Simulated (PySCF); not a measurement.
## Computed vibrations of Th(NH)2

Th(NH)2 (singlet). PySCF 2.14.0, RKS B3LYP, Th Stuttgart RSC 1997 with ECP60, N def2-SVP, H def2-SVP; non-relativistic Hamiltonian with scalar-relativistic core potentials where named; density fitting; no spin-orbit coupling. Central differences of gradients.

```xyz
5

Th    0.0000    0.0000    0.0000
N     0.0000    0.0000    2.0367
H     0.0000    0.0000    3.0616
N     0.0000    0.0000   -2.0367
H     0.0000    0.0000   -3.0616
```

Run from Python with OMP_NUM_THREADS=2. Where DIIS fails, smearing, a level shift and second-order steps follow.
It took 39 s on 2 threads of Arm Neoverse V1, on a shared host.

What are the harmonic wavenumbers and infrared intensities?

Modes are labelled in D∞h; negative numbers are unstable modes, those under 60 cm⁻¹ near the noise; a finer grid moves soft modes by up to 10 cm⁻¹.
```tsv
cm⁻¹	km/mol	symmetry
-158	–	πu
-158	–	πu
619	0.0	πg
619	0.0	πg
627	476.8	πu
627	476.8	πu
703	684.3	σu+
737	0.0	σg+
3470	4.0	σu+
3474	0.0	σg+
```

Is this a minimum?

No: 2 unstable; the lowest moves the atoms so:
```
Th   0.05  0.00  0.00
N   -0.34 -0.03  0.00
H   -0.61 -0.04  0.00
N   -0.34 -0.03  0.00
H   -0.61 -0.04  0.00
```
